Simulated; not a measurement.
C14H14Ru⁺, that is Ru(C5H4vinyl)2 with one electron fewer. Total charge 1; doublet. Geometry PBE0-D4/def2-SVP, that of the neutral singlet; atoms count from 1.

```
atom   x (Å)   y (Å)   z (Å)
 Ru1   0.004   0.179  -0.098
  C2  -0.301  -0.857  -1.988
  C3  -1.607  -1.118  -2.589
  C4  -2.231  -2.301  -2.630
  C5   0.484   0.328  -2.204
  C6   1.695   0.210  -1.459
  C7   1.668  -1.041  -0.768
  C8   0.440  -1.696  -1.088
  H9  -2.086  -0.245  -3.047
 H10  -3.212  -2.404  -3.099
 H11  -1.786  -3.204  -2.201
 H12   0.204   1.160  -2.849
 H13   2.501   0.942  -1.426
 H14   2.445  -1.423  -0.108
 H15   0.121  -2.668  -0.714
 C16   0.308   1.194   1.805
 C17   1.613   1.521   2.371
 C18   2.204   0.896   3.396
 C19  -0.441   2.041   0.915
 C20  -1.666   1.385   0.590
 C21  -1.683   0.125   1.265
 C22  -0.470   0.003   2.007
 H23   2.125   2.366   1.894
 H24   3.188   1.207   3.753
 H25   1.727   0.059   3.914
 H26  -0.128   3.026   0.573
 H27  -2.452   1.776  -0.054
 H28  -2.480  -0.616   1.215
 H29  -0.183  -0.847   2.624
```

In the def2 sets Ru takes a core potential; there is no spin–orbit coupling.

Problem. Estimate the Mulliken populations from the PBE0/def2-SVP orbitals of the program.

Solution. 
```csv
atom,charge (e),spin (α − β),d electrons
Ru1,-0.39,0.99,7.13
C2,-0.09,0.01,–
C3,0.01,-0.02,–
C4,-0.03,0.07,–
C5,0.05,-0.02,–
C6,0.05,-0.01,–
C7,0.04,-0.01,–
C8,0.06,-0.02,–
H9,0.06,0.00,–
H10,0.10,0.00,–
H11,0.08,0.00,–
H12,0.09,0.00,–
H13,0.10,0.00,–
H14,0.10,0.00,–
H15,0.08,0.00,–
C16,-0.09,0.01,–
C17,0.01,-0.02,–
C18,-0.03,0.07,–
C19,0.05,-0.02,–
C20,0.05,-0.01,–
C21,0.04,-0.01,–
C22,0.06,-0.02,–
H23,0.06,0.00,–
H24,0.10,0.00,–
H25,0.08,0.00,–
H26,0.09,0.00,–
H27,0.10,0.00,–
H28,0.10,0.00,–
H29,0.08,0.00,–
```
Mulliken values depend strongly on the basis.

Problem. Where does the spin sit?

Solution. Summed by element: Ru 0.99, C 0.01, H 0.00, of 1 unpaired in all. Largest on single atoms: Ru1 0.99, C18 0.07, C4 0.07.

Problem. And the Mayer bond orders between heavy atoms (over 0.3)?

Solution. Ru1–C2 0.39 (2.18 Å); Ru1–C5 0.48 (2.17 Å); Ru1–C6 0.49 (2.17 Å); Ru1–C7 0.49 (2.17 Å); Ru1–C8 0.48 (2.16 Å); Ru1–C16 0.39 (2.18 Å); Ru1–C19 0.48 (2.17 Å); Ru1–C20 0.49 (2.17 Å); Ru1–C21 0.49 (2.17 Å); Ru1–C22 0.48 (2.16 Å); C2–C3 1.14 (1.46 Å); C2–C5 1.06 (1.44 Å); C2–C8 1.06 (1.44 Å); C3–C4 1.89 (1.34 Å); C5–C6 1.08 (1.43 Å); C6–C7 1.06 (1.43 Å); C7–C8 1.09 (1.43 Å); C16–C17 1.14 (1.46 Å); C16–C19 1.06 (1.44 Å); C16–C22 1.06 (1.44 Å); C17–C18 1.89 (1.34 Å); C19–C20 1.08 (1.43 Å); C20–C21 1.06 (1.43 Å); C21–C22 1.09 (1.43 Å).
